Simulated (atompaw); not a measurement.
# What one change does to a pseudopotential (Cm (Z = 96), PAW (atompaw))

```
Element                 : Cm
Generator               : atompaw 4.2.0.5
Type                    : PAW
Functional              : LDA (PW92)
Relativity              : scalar-relativistic
Frozen core             : [Xe] 4f14 5d10 5f7
Valence charge          : 11
Reference configuration : 6s2 6p6 6d1 7s2 7p0
Partial waves           : 6s (bound): rc 1.65 bohr; 7s (bound): rc 3.00 bohr; 6p (bound): rc 2.90 bohr; 7p (bound, empty): rc 3.00 bohr; 6d (bound): rc 3.00 bohr; 6d channel at 4.95 Ry: rc 3.00 bohr
Local potential         : bessel scheme, radius 2.20 bohr
Core correction         : smooth core density matched at 2.05 bohr
Augmentation charge     : sinc compensation charge, radius 3.00 bohr; PAW radius 3.00 bohr; waves and projectors: custom polynom vanderbiltortho
```

Change: augmentation sinc compensation charge, radius 3.00 bohr; PAW radius 3.00 bohr; waves and projectors: custom rrkj gramschmidtortho.

Cutoffs: the cutoffs (Ry, on a coarse ladder) from which the occupation-weighted sum of valence levels, in a spherical-Bessel basis at the reference potential, stays within 10 and 1 mRy of its value at 400 Ry; they do not see the model core or the augmentation charge, which bear on the density cutoff.

Q: What does the change do?

A: The potential gets softer (21 Ry and 35 Ry → 15 Ry and 25 Ry); the range in which the s phases agree narrows (upper end 4.0 → 1.6); the range in which the p phases agree narrows (upper end at the end of the scan → 0.4); neither file shows a bound ghost.

```csv
quantity,base,changed
"cutoff, loose",21 Ry,15 Ry
"cutoff, tight",35 Ry,25 Ry
loose cutoff by channel (10 mRy a level),"s 18 Ry, p 8 Ry, d 8 Ry","s 15 Ry, p 8 Ry, d 8 Ry"
bound ghosts,none,none
s: phases at 3.02 bohr within 0.05 rad from the reference energy up to (Ry; the scan ends near 5),4.0,1.6
p: phases at 3.02 bohr within 0.05 rad from the reference energy up to (Ry; the scan ends near 5),to the end of the scan,0.4
d: phases at 3.02 bohr within 0.05 rad from the reference energy up to (Ry; the scan ends near 5),to the end of the scan,2.2
lowest overlap eigenvalue by channel,"s 0.50, p 0.84, d 0.80","s 0.36, p 0.09, d 0.82"
```

 The cutoffs see the waves, projectors and local potential, not the compensation charge or the core.

Of two timed runs behind this, the shorter took 14 s of wall time and the longer 15 s, on one thread (processor not recorded).
